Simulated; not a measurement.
Values are calculated unless marked as measured or tabulated.
Problem. Code: a radial shooting solver on a logarithmic mesh with Libxc functionals. Model: non-relativistic Kohn-Sham, LDA (Slater exchange, Perdew-Wang correlation), spin-polarised, spherical densities, point nucleus; open shells are filled with parallel spins first. Response by self-consistent Sternheimer equations with the Hartree and adiabatic LDA kernel. Estimate the static dipole polarisabilities of S3+ ([Ne] 3s2 3p1) and Xe ([Xe]) and the C6 coefficients of the three pairs.

Solution. alpha = 5.276 and 28.79 bohr^3; C6 = 13.88 (S3+-S3+), 64.93 (S3+-Xe), 308.0 (Xe-Xe) hartree bohr^6.

Time and hardware: of two timed runs behind this, the shorter took 1.1 s of wall time and the longer 3.7 s, on one thread (processor not recorded).
